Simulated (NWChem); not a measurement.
Species: AlH₅O; SMILES of its parts O.[AlH3]

```xyz
7

Al     0.0374    -0.7833     0.0247
H      1.2168    -1.2298    -0.9507
H      0.2747    -0.8985     1.6082
H     -1.4731    -0.8911    -0.5081
O      0.1179     1.2734    -0.0349
H      0.2658     1.6282     0.8583
H     -0.7313     1.6321    -0.3444
```
Atoms are numbered in this order, from 1.

Coordinates come from a B3LYP/6-31G* (spherical d) optimisation.

 Unshifted, non-relativistic core excitations; the lowest 4 roots alone, so stronger bands may lie above.

Question: List the first Al K-edge excitations from B3LYP/6-311G** (spherical d), restricted-window TDA (NWChem).

Answer: 
```
state  energy (eV)  dipole oscillator strength           leading excitation (squared amplitude)
-----  -----------  --------------------------  -----------------------------------------------
S1          1520.9                      0.0021    1s of atom 1 or its equivalents → LUMO (0.97)
S2          1522.9                      0.0016  1s of atom 1 or its equivalents → LUMO+1 (0.93)
S3          1523.5                      0.0000  1s of atom 1 or its equivalents → LUMO+2 (0.98)
S4          1523.6                      0.0003  1s of atom 1 or its equivalents → LUMO+3 (0.94)
```
